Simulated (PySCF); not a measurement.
An EPR job on `[BH]OBC1CCCC1` [radical].

Computed with UKS B3LYP, pcH-1 on B C H O, non-relativistic, mean-field spin-orbit, GIAO (PySCF 2.14.0). Geometry: GFN2-xTB. The command runs a driver script over a list of jobs; the input below is this job's line of settings and its coordinates in Å.

Command:
```bash
OMP_NUM_THREADS=1 python probes_run.py task.json out
```

Input:
```
{"job": {"kind": "epr", "basis": "pcH-1"}, "charge": 0, "multiplicity": 2}
B      3.937265     0.315434    -0.314918
O      2.843358    -0.301329    -0.291636
B      1.669552    -0.911286    -0.357770
C      0.333863    -0.023481    -0.327676
C     -0.901972    -0.654662    -0.977459
C     -2.083282     0.176606    -0.460941
C     -1.617079     0.777959     0.878336
C     -0.190374     0.258667     1.092302
H      4.637466     0.671317     0.544916
H      1.652005    -2.087939    -0.426522
H      0.513610     0.948429    -0.804730
H     -0.844231    -0.658715    -2.065427
H     -0.994136    -1.688434    -0.640458
H     -2.324386     0.970213    -1.169059
H     -2.975580    -0.436616    -0.339850
H     -1.615790     1.867296     0.823603
H     -2.270610     0.490196     1.701488
H     -0.212236    -0.674197     1.658754
H      0.432751     0.969792     1.634390
```

Problem. Give the output.

Solution. 
```
UKS, coarse grid
  cycle   1  E = -321.99047493  |g| = 5.32e-01
  cycle   2  E = -321.77650378  |g| = 9.09e-01
  cycle   3  E = -322.10745536  |g| = 9.62e-02
  cycle   4  E = -322.11017639  |g| = 5.39e-02
  cycle   5  E = -322.11153710  |g| = 9.37e-03
  cycle   6  E = -322.11158626  |g| = 2.38e-03
  cycle   7  E = -322.11159084  |g| = 1.72e-03
  cycle   8  E = -322.11159291  |g| = 3.44e-04
UKS, final grid
  cycle   1  E = -322.11152755  |g| = 4.56e-04
  cycle   2  E = -322.11152743  |g| = 7.54e-04
  cycle   3  E = -322.11152765  |g| = 6.14e-05
  cycle   4  E = -322.11152765  |g| = 2.49e-05
E = -322.11152765 Eh   <S^2> = 0.7525 (exact 0.7500)
g shifts (ppm)      1          2          3
  rmc           -93        -93        -93
  gc             20         10        -27
  oz_so       -2053        -83        153
  total       -2126       -167         32
hyperfine (MHz)  atom isotope    a_iso     a_fc   dipolar eigenvalues
    0   11B     367.18     367.18    -39.33    -35.42     74.75
    1   17O     -23.63     -23.63    -11.38      2.27      9.11
    2   11B       9.84       9.84     -8.74     -6.36     15.10
    3   13C      -5.17      -5.17     -0.56      0.15      0.41
    4   13C       1.76       1.76     -0.42     -0.41      0.82
    5   13C      -0.35      -0.35     -0.14     -0.07      0.21
    6   13C       0.22       0.22     -0.24     -0.21      0.45
    7   13C       7.65       7.65     -0.73     -0.64      1.37
    8    1H     125.25     125.25    -15.99     -2.74     18.73
    9    1H     -12.47     -12.47     -4.06     -1.06      5.12
   10    1H       2.20       2.20     -1.63     -1.28      2.91
   11    1H      -0.24      -0.24     -0.80     -0.61      1.41
   12    1H      -0.25      -0.25     -0.73     -0.66      1.39
   13    1H      -0.00      -0.00     -0.34     -0.31      0.65
   14    1H       0.33       0.33     -0.28     -0.26      0.54
   15    1H       0.07       0.07     -0.45     -0.30      0.74
   16    1H       0.28       0.28     -0.36     -0.28      0.64
   17    1H      -0.14      -0.14     -1.12     -0.70      1.82
   18    1H      -0.36      -0.36     -1.23     -0.53      1.76
```

rmc, gc and oz_so are the mass-correction, gauge-correction and orbital-Zeeman/spin–orbit parts of the g shift along its three principal axes; a_iso is the isotropic hyperfine coupling and a_fc its Fermi-contact part. The program numbers atoms from 0.

Problem. Get g_iso from the total shifts.

Solution. Their mean is -754 ppm; added to g_e = 2.002319 it gives 2.00157.

Problem. How far is ⟨S²⟩ from the pure-spin value?

Solution. S = 0.5 gives S(S+1) = 0.75; the run has 0.7525, 0.0025 more.

In short: ⟨S²⟩ 0.753; g_iso 2.0016.

Geometry: GFN2-xTB, one conformer, isolated molecule.

Problem. How long does this job take on one thread of an Arm Neoverse V1 (shared host)? And the peak memory of the process?

Solution. About 1.7 min (density and orbital grids were written too), with 1.0 GiB resident at the peak, the Python interpreter and its libraries included.
Labels such as C1 count atoms from 1, the log's own numbers from 0.
